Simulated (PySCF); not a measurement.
Continuum solvent and chemical shifts

Mapped SMILES: `[CH3:1][S:2][SiH:3]1[CH2:4][CH2:5][O:6][CH2:7][CH2:8]1` (H(Xn): hydrogen on atom n). Ha(C4), Ha(C5), Ha(C7), Ha(C8) are cis to S2 on the ring; Hb(C4), Hb(C5), Hb(C7), Hb(C8) are trans to S2 on the ring.

GIAO PBE0/pcSseg-1 in PySCF 2.14.0 with density-fitted response routines on one PBE0-D3(BJ)/def2-SVP conformer, non-relativistic, equivalent nuclei averaged. Solvents enter as an IEF-PCM continuum (water with ε = 78.4) around the gas-phase geometry. Shifts are referred to TMS, CS2 computed in the same medium.

Gas phase, δ in ppm: C5/C7 67.2, C4/C8 13.0, C1 12.8, S2 -216.8, Si3 -3.8, H(Si3) 4.88, Hb(C5)/Hb(C7) 4.07, Ha(C5)/Ha(C7) 3.49, H(C1) 1.89, Hb(C4)/Hb(C8) 0.97, Ha(C4)/Ha(C8) 0.51. Dipole moment 1.61 D.

Problem. How does each δ change in the continuum?

Solution. 
```json
{"atoms": "C5/C7", "environment": "sp3 CH2 bonded to O", "Δδ, water": "+1.4"}
{"atoms": "C4/C8", "environment": "sp3 CH2 bonded to Si", "Δδ, water": "+0.9"}
{"atoms": "C1", "environment": "methyl carbon bonded to S", "Δδ, water": "+0.3"}
{"atoms": "S2", "environment": "sulfur bonded to C, Si", "Δδ, water": "-13.0"}
{"atoms": "Si3", "environment": "silicon bonded to 2 C, S, H, in a 6-membered ring", "Δδ, water": "+0.7"}
{"atoms": "H(Si3)", "environment": "hydrogen on a silicon bonded to 2 C, S, in a 6-membered ring", "Δδ, water": "-0.05"}
{"atoms": "Hb(C5)/Hb(C7)", "environment": "hydrogen on an sp3 CH2 bonded to O", "Δδ, water": "+0.06"}
{"atoms": "Ha(C5)/Ha(C7)", "environment": "hydrogen on an sp3 CH2 bonded to O", "Δδ, water": "+0.03"}
{"atoms": "H(C1)", "environment": "hydrogen on a methyl carbon bonded to S", "Δδ, water": "+0.17"}
{"atoms": "Hb(C4)/Hb(C8)", "environment": "hydrogen on an sp3 CH2 bonded to Si", "Δδ, water": "+0.09"}
{"atoms": "Ha(C4)/Ha(C8)", "environment": "hydrogen on an sp3 CH2 bonded to Si", "Δδ, water": "+0.23"}
```

Changes are relative to the gas phase. The dipole moment becomes 2.26 D in water.

Problem. Which nuclei move most (in ppm), and what does the model miss?

Solution. S2 (sulfur bonded to C, Si, -13.0 ppm) in water. A continuum only polarises the solute; specific hydrogen bonds, the anisotropy of aromatic solvents and changes of geometry or conformer are outside it.

Of two timed runs behind this (PBE0/pcSseg-1 NMR shielding; inputs of 20 atoms), the shorter took 66 s of wall time and the longer 67 s, on one thread of Arm Neoverse N1. The hosts were shared with other jobs.
